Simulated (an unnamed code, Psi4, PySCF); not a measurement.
C4H8O2S, charge +1, doublet, at a GFN2-xTB geometry (a state made from the parent by changing its charge; the spin is typed, not shown lowest), atoms displaced at random by about 0.08 Å a coordinate. Base run: HF/STO-3G, gradient (PySCF).

Input for PySCF:
```python
from pyscf import gto, scf

mol = gto.M(
    atom='''
O     1.73162981    0.75333698   -0.68557416
S     0.70268301    0.42743542    0.32709048
O     0.75445215    0.60807728    1.65769342
C    -1.04910331    0.97345060   -0.22278562
C    -1.55785409   -0.29144528   -1.01101037
C    -1.17087734   -1.34992934   -0.12533306
C     0.28012470   -1.27460594   -0.04974995
H    -1.44820040    1.26556079    0.69579712
H    -0.98529609    1.83552660   -0.92154119
H    -2.60402446   -0.30674959   -1.09978517
H    -1.18281544   -0.44977771   -2.10311198
H    -1.45103758   -2.39856882   -0.49714021
H    -1.71525383   -1.36857330    0.79942018
H     0.78085891   -1.99175094    0.83425296
H     1.02366599   -1.74443691   -0.96673369
''',
    basis='sto-3g',
    charge=1,
    spin=1,
    verbose=4,
)

mf = scf.UHF(mol)
mf.kernel()
g = mf.nuc_grad_method()
grad = g.kernel()
```

Programs used: unnamed code, Psi4, PySCF; a row that names a program was run with it.

The coordinate followed is x of atom 4.

Variants of this job, named by their change:

```json
[
 {"change": "base", "dE/dx (Eh/bohr)": "-0.032541", "net force (Eh/bohr)": "0.000000"},
 {"change": "density fitting = on; auxbasis_response = off", "dE/dx (Eh/bohr)": "-0.032480", "net force (Eh/bohr)": "0.000241"},
 {"change": "conv_tol = 1e-4", "dE/dx (Eh/bohr)": "-0.030375", "net force (Eh/bohr)": "0.000000"},
 {"change": "finite difference step (bohr) = 1e-4; conv_tol = 1e-11", "dE/dx (Eh/bohr)": "-0.032546", "net force (Eh/bohr)": "-"},
 {"change": "density fitting = on", "dE/dx (Eh/bohr)": "-0.032549", "net force (Eh/bohr)": "0.000000"},
 {"change": "finite difference step (bohr) = 0.01; conv_tol = 1e-11", "dE/dx (Eh/bohr)": "-0.032532", "net force (Eh/bohr)": "-"},
 {"change": "finite difference step (bohr) = 0.2; conv_tol = 1e-11", "dE/dx (Eh/bohr)": "-0.026973", "net force (Eh/bohr)": "-"},
 {"change": "code = unnamed", "dE/dx (Eh/bohr)": "-0.032542", "net force (Eh/bohr)": "0.000000"},
 {"change": "finite difference step (bohr) = 0.05; conv_tol = 1e-11", "dE/dx (Eh/bohr)": "-0.032195", "net force (Eh/bohr)": "-"},
 {"change": "code = psi4", "dE/dx (Eh/bohr)": "-0.032554", "net force (Eh/bohr)": "0.000000"},
 {"change": "finite difference step (bohr) = 1e-3; conv_tol = 1e-11", "dE/dx (Eh/bohr)": "-0.032546", "net force (Eh/bohr)": "-"},
 {"change": "finite difference step (bohr) = 1e-5; conv_tol = 1e-11", "dE/dx (Eh/bohr)": "-0.032546", "net force (Eh/bohr)": "-"}
]
```

The net force is zero for an exact gradient.

Open shells are given as the SCF converged; they aren't shown to be the lowest states, and a large step between rows can be another state.
